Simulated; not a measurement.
Reactions of `C=C(F)C[SiH3]`.

Program: an electronic-structure code. Geometries: PBE0-D4/def2-TZVP. ΔE: electronic, gas phase. CCSD(T)/CBS adds triple-zeta CCSD(T) − MP2 to the extrapolated MP2 energy (def2 sets, frozen cores). This one scheme is used for every species. DFT in def2-TZVPP. Elements past krypton have def2 core potentials. For Ge, Sn outer-core shells are correlated without core-valence functions, which leaves a few kJ/mol of doubt a bond. Scalar relativity is left out up to krypton. Each species was taken in one conformer, which may not be the lowest.

```
                                                                  reaction  CCSD(T)/CBS(def2) (eV)
                             `C=C(F)C[SiH3]` + `BC` → `BCC[SiH3]` + `C=CF`                       ?
`C=C(F)C[SiH3]` + `[OH][Al]([F])[F]` → `[F][Al]([F])[O][SiH3]` + `C=C(C)F`                   -1.19
                                 `C=C(F)C[SiH3]` + H₂S → `C=C(F)CS` + SiH₄                    0.51
              `C=C(F)C[SiH3]` + `[OH][SnH3]` → `[SiH3]C[O][SnH3]` + `C=CF`                    0.91
                   `C=C(F)C[SiH3]` + `O[Si]F` → `F[Si]O[SiH3]` + `C=C(C)F`                   -1.09
   `C=C(F)C[SiH3]` + `C=C[Si](N)(O)F` → `C=C[Si](N)(F)O[SiH3]` + `C=C(C)F`                   -1.15
       `C=C(F)C[SiH3]` + `[SiH3][GeH3]` → `[SiH3][SiH2][GeH3]` + `C=C(C)F`                   -0.17
     `C=C(F)C[SiH3]` + `[F][AlH][GeH3]` → `[SiH3][AlH][GeH3]` + `C=C(F)CF`                       ?
                         `C=C(F)C[SiH3]` + `C=N` → `C=NC(=C)F` + `C[SiH3]`                   -0.11
                                `C=C(F)C[SiH3]` + HCl → `C=C(F)CCl` + SiH₄                       ?
```

(1) Fill in the missing values. (An estimate is asked.)

Largest T1 diagnostic: 0.015, for `O[Si]F`.

Answers

(1) Computed: `C=C(F)C[SiH3]` + `BC` → `BCC[SiH3]` + `C=CF`: +0.36 eV; `C=C(F)C[SiH3]` + `[F][AlH][GeH3]` → `[SiH3][AlH][GeH3]` + `C=C(F)CF`: +2.85 eV; `C=C(F)C[SiH3]` + HCl → `C=C(F)CCl` + SiH₄: +0.68 eV.

Wall-clock times of runs on species here (2 to 15 atoms): PBE0-D4/def2-TZVPP single point (26 runs), 0.2 to 13 s each on 2 to 4 threads, plus one NVIDIA H100 GPU for one of the runs; PBE0-D4/def2-TZVP vibrational analysis (22 runs), 1.5 s to 7.1 min each on 2 to 4 threads. They ran on various AMD EPYC, Arm Neoverse and Intel Xeon processors (where recorded). Some hosts and some GPUs were shared, so the times are rough. The program was a development build.
